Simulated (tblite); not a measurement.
Species: C₄H₄ClFO₂.
Atom-mapped SMILES: `[O:1]=[C:2]1[O:3][CH2:4][C@:5]1([F:6])[CH2:7][Cl:8]` (hydrogens: H9, H10 on C4; H11, H12 on C7)

Computed with GFN2-xTB (tblite), gas phase: nudged elastic band of 9 images (0 to 8), spring 0.2 eV/Å², climbing image at the end, force threshold 0.05 eV/Å. The top image wasn't refined or checked by frequencies; at this threshold it can lie a kcal/mol or more above the true saddle point of the method.

The band describes a rotation about C5–C7 (sp3 C–F carbon, sp3 C–Cl carbon), followed by the dihedral C2–C5–C7–Cl8, from the optimised start (46°) to a second optimised geometry at 152°.

Question: Give the energy profile along the converged band.

Answer: 
| image | dihedral (°) | E (kJ/mol) | C5–C7 (Å) | C2···Cl8 (Å) | largest true force (eV/Å) |
| --- | --- | --- | --- | --- | --- |
| 0 | 46 | 0.00 | 1.519 | 3.07 | 0.01 |
| 1 | 59 | 1.23 | 1.521 | 3.23 | 0.04 |
| 2 | 73 | 4.06 | 1.525 | 3.42 | 0.05 |
| 3 | 88 | 6.97 | 1.528 | 3.60 | 0.04 |
| 4 | 101 | 8.53 | 1.528 | 3.75 | 0.04 |
| 5 | 115 | 8.05 | 1.526 | 3.88 | 0.03 |
| 6 | 127 | 5.95 | 1.522 | 3.97 | 0.04 |
| 7 | 140 | 3.58 | 1.518 | 4.05 | 0.04 |
| 8 | 152 | 2.47 | 1.516 | 4.10 | 0.01 |

Barriers of this band. The top is image 4 at 101°: 8.53 kJ/mol forward and 6.06 kJ/mol back; the end lies 2.47 kJ/mol above the start. The central bond is 0.009 Å longer at the top than at the start.

Question: What rate follows at 298 K for crossing this barrier forward?

Answer: Taking the electronic barrier for the free energy of activation (no zero-point or entropy terms, transmission 1), rate = (kT/h)·exp(−ΔE/kT) ≈ 2 × 10^11 s⁻¹, whose inverse is 5 × 10^-12 s. An error of 1 kcal/mol in the barrier changes this by a factor of 5, and the method and the loose band can each miss by that much or more. The barrier is only 3.4 kT, where transition-state theory is rough.

Question: How would the two end points share their population at 298 K, from these energies alone?

Answer: exp(−ΔE/kT) with ΔE = 0.026 eV gives 0.36 for the higher one (end) against 1 for the lower, without vibrational, rotational or degeneracy terms. GFN2-xTB can put conformers this close in the wrong order.

Question: How long is the path, and how are the images spaced?

Answer: Cartesian distances between aligned neighbours (all atoms, Å): 0.44, 0.45, 0.46, 0.46, 0.45, 0.45, 0.45, 0.43; the sum is 3.59 Å, and the top lies 51 % of the way along.

What follows is the cost of the whole band run. The run took about 9 s of CPU time (one thread, shared machine).
